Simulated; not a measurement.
Species: H3B3, SMILES `B1BB1` (charge 0, multiplicity 1).

Task: Give a relaxed geometry from the program with PBE0-D3(BJ)/def2-TZVP.

Result: Several could match; the one computed here: the end point of this relaxation (other conformers can exist; outside a Z-matrix the atoms follow the SMILES, hydrogens last).
Z-matrix (Å, degrees):
```
B
H 1 1.1879
B 1 1.5196 2 140.99
H 3 1.1817 1 169.25 2 -179.28
B 1 1.5196 2 140.85 3 -179.54
H 5 1.1818 1 169.30 2 179.21
```
